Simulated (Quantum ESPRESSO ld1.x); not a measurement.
The numbers below are computed, except where a source is named.
Rn12+, 74 electrons, occupied as [Xe] 4f14 5d4 6s2 (not the ground configuration). Code: ld1.x of Quantum ESPRESSO 7.5. Model: scalar-relativistic Kohn-Sham, LDA (Slater exchange, Perdew-Zunger correlation), spin-unpolarised, spherical densities, point nucleus.

Unscreened Slater integrals over Kohn-Sham orbitals (cm^-1).

integral    value
F0(6s,6s)  137210
F0(6s,5d)  157570
G2(6s,5d)   28772
F0(6s,5p)  162440
G1(6s,5p)   16489
F0(6s,5s)  165650
G0(6s,5s)   10453
F0(6s,4f)  179350
G3(6s,4f)  8061.1
F0(5d,5d)  205900
F2(5d,5d)  110270
F4(5d,5d)   75595
F0(5d,5p)  219330
F2(5d,5p)  115710
G1(5d,5p)  144160
G3(5d,5p)   91367
F0(5d,5s)  227860
G2(5d,5s)  102330
F0(5d,4f)  258740
F2(5d,4f)   72369
F4(5d,4f)   35751
G1(5d,4f)   21775
G3(5d,4f)   22521
G5(5d,4f)   18693
F0(5p,5p)  236830
F2(5p,5p)  128420
F0(5p,5s)  248500
G1(5p,5s)  166610
F0(5p,4f)  290270
F2(5p,4f)   92601
G2(5p,4f)   30669
G4(5p,4f)   27623
F0(5s,5s)  262930
F0(5s,4f)  316070
G3(5s,4f)   38872
F0(4f,4f)  494660
F2(4f,4f)  252260
F4(4f,4f)  162180
F6(4f,4f)  117870

Derived for the open shells (J is the average intra-shell exchange parameter used in DFT+U). 5d: Racah B = F2/49 - 5 F4/441 = 1393 cm^-1, C = 35 F4/441 = 6000 cm^-1, C/B = 4.31, F4/F2 = 0.686, J = (F2 + F4)/14 = 13280 cm^-1.

The run behind this took 0.72 s of wall time on one thread (processor not recorded).
